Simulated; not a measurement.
Reactions of `[CH3][V](=[O])([Cl])[Cl]`.

Gas-phase electronic energies from the program, PBE0-D4/def2-TZVP geometries. CCSD(T)/CBS adds triple-zeta CCSD(T) − MP2 to the extrapolated MP2 energy (def2 sets, frozen cores). This one scheme is used for every species. For Ga, V outer-core shells are correlated without core-valence functions, which leaves a few kJ/mol of doubt a bond. Scalar relativity is left out up to krypton. Each species was taken in one conformer, which may not be the lowest.

**Question.** Order these by ΔE at CCSD(T)/CBS, lowest first. (Estimate.)
A. `[CH3][V](=[O])([Cl])[Cl]` + `[CH3][Ga]([NH2])[OH]` → `[O]=[V]([OH])([Cl])[Cl]` + `[CH3][Ga]([CH3])[NH2]`
B. `[CH3][V](=[O])([Cl])[Cl]` + HCl → vanadium oxytrichloride + CH₄
C. `[CH3][V](=[O])([Cl])[Cl]` + `NBF` → `[NH2][V](=[O])([Cl])[Cl]` + `CBF`
D. `[CH3][V](=[O])([Cl])[Cl]` + H–F → `[CH3][V](=[O])([F])[Cl]` + HCl
E. `[CH3][V](=[O])([Cl])[Cl]` + NH₃ → `[NH2][V](=[O])([Cl])[Cl]` + CH₄
F. `[CH3][V](=[O])([Cl])[Cl]` + `N#CBF` → `[CH3][V](=[O])([F])[Cl]` + `N#CBCl`
G. `[CH3][V](=[O])([Cl])[Cl]` + H₂O → `[O]=[V]([OH])([Cl])[Cl]` + CH₄

**Answer.** B (-126.5 kJ/mol), G (-114.1 kJ/mol), E (-98.5 kJ/mol), A (-40.3 kJ/mol), D (+3.0 kJ/mol), C (+27.3 kJ/mol), F (+47.7 kJ/mol).

Largest T1 diagnostic: 0.032, for `[NH2][V](=[O])([Cl])[Cl]`, so its coupled-cluster energy is less sure.

Wall times of runs on species here (2 to 12 atoms): PBE0-D4/def2-TZVP relaxation (16 runs), 0.65 to 47 s each; PBE0-D4/def2-TZVP vibrational analysis (16 runs), 0.8 s to 3.6 min each. They ran on 2 to 4 threads of various AMD EPYC, Arm Neoverse and Intel Xeon processors (where recorded). Some hosts were shared, so the times are rough. The program was a development build.
